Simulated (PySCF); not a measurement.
²⁹Si chemical shifts

Theoretical values (PySCF): GFN2-xTB geometry, NMR shieldings at PBE0/pcSseg-1/GIAO. No relativistic terms, isolated molecule, one conformer, fast rotation and ring inversion assumed for equivalent nuclei.

Shieldings were converted by a linear fit to measured shifts: ²⁹Si: δ = 279.94 − 0.822σ (rms 8.9 ppm, 72 shifts, 25.8 ppm with the 6 outliers that the fit left out vs TMS, solution or neat liquid). A few per cent of atoms miss by over 2 rms, more outside the fitted compound classes.

Question: Give the ²⁹Si shifts of `CC(=S)C#C[Si@H]([SiH3])P`, `FC(F)(F)C[C@H]1C=C[SiH2][SiH2]1`, `Nc1ccc([SiH2]CCl)nc1`, `CN[SiH2]c1cc(Cl)ccn1`.

Answer: 
```
                                                              compound                                               environment  δ (ppm)
              [CH3:1][C:2](=[S:3])[C:4]#[C:5][Si@H:6]([SiH3:7])[PH2:8]                        Si6: silicon bonded to C, P, Si, H    -70.7
              [CH3:1][C:2](=[S:3])[C:4]#[C:5][Si@H:6]([SiH3:7])[PH2:8]                            Si7: silicon bonded to Si, 3 H    -98.3
[F:1][C:2]([F:3])([F:4])[CH2:5][C@H:6]1[CH:7]=[CH:8][SiH2:9][SiH2:10]1  Si10: silicon bonded to C, Si, 2 H, in a 5-membered ring    -56.7
[F:1][C:2]([F:3])([F:4])[CH2:5][C@H:6]1[CH:7]=[CH:8][SiH2:9][SiH2:10]1   Si9: silicon bonded to C, Si, 2 H, in a 5-membered ring    -64.8
                                                  Nc1ccc([SiH2]CCl)nc1                                silicon bonded to 2 C, 2 H    -44.3
                                                  CN[SiH2]c1cc(Cl)ccn1                               silicon bonded to C, N, 2 H    -46.5
```

Question: Order these by ²⁹Si shift, lowest first.
A. CC#C[C@@H]1CO[SiH2]S1
B. Nc1cccnc1[SiH2]CCl
C. C=N[Si](N)(N)P
D. [SiH3][C@@]12C=C[C@@H]1C(CCl)=C2

Answer: D (-68.3 ppm, silicon bonded to C, 3 H), B (-49.3 ppm, silicon bonded to 2 C, 2 H), C (-16.1 ppm, silicon bonded to 3 N, P), A (-4.7 ppm, silicon bonded to O, S, 2 H, in a 5-membered ring).

Cost: 8 timed runs behind this (PBE0/pcSseg-1 NMR shielding; inputs of 14 to 19 atoms) took 21 s to 1.9 min of wall time each (median 89 s), on one thread of Arm Neoverse N1 or Arm Neoverse V1. The hosts were shared, so the times are rough.
